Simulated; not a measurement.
The numbers below are computed, except where a source is named.
Kinetic energies: the exact non-interacting value of the Kohn-Sham orbitals and orbital-free approximations, as 100 (|E| - |E exact|)/|E exact|, negative where the magnitude is too small. Species: Ba+ [Xe] 6s1; Ne [Ne]; Cr [Ar] 3d5 4s1. Level of theory: non-relativistic Kohn-Sham, LDA (Slater exchange, Perdew-Wang correlation), spin-polarised, spherical densities, point nucleus (a radial shooting solver on a logarithmic mesh with Libxc functionals). Every spin shell is full or empty, so the densities are truly spherical. Functionals are evaluated on that one density, not self-consistently.

| functional | Ba+ | Ne | Cr |
|---|---|---|---|
| exact (hartree) | 7876.04 | 127.737 | 1040.86 |
| Thomas-Fermi | -5.16 | -8.58 | -6.71 |
| von Weizsacker | -59.99 | -29.97 | -46.68 |
| TF + vW | +34.86 | +61.44 | +46.61 |
| TF + vW/5 | +2.85 | +5.42 | +3.95 |
| LC94 | +0.03 | -0.22 | -0.04 |
| APBEK | +0.08 | -0.08 | +0.07 |
| revAPBEK | +0.24 | +0.39 | +0.34 |
| Perdew 92 | -0.70 | -0.78 | -0.78 |
| Thakkar | -0.65 | -0.26 | -0.40 |
| Pearson | -0.92 | -2.56 | -1.37 |
| DePristo-Kress | -0.15 | -0.44 | -0.10 |

Run times: 3 timed runs behind this needed 0.15 to 0.34 s of wall time each, on one thread (processor not recorded).
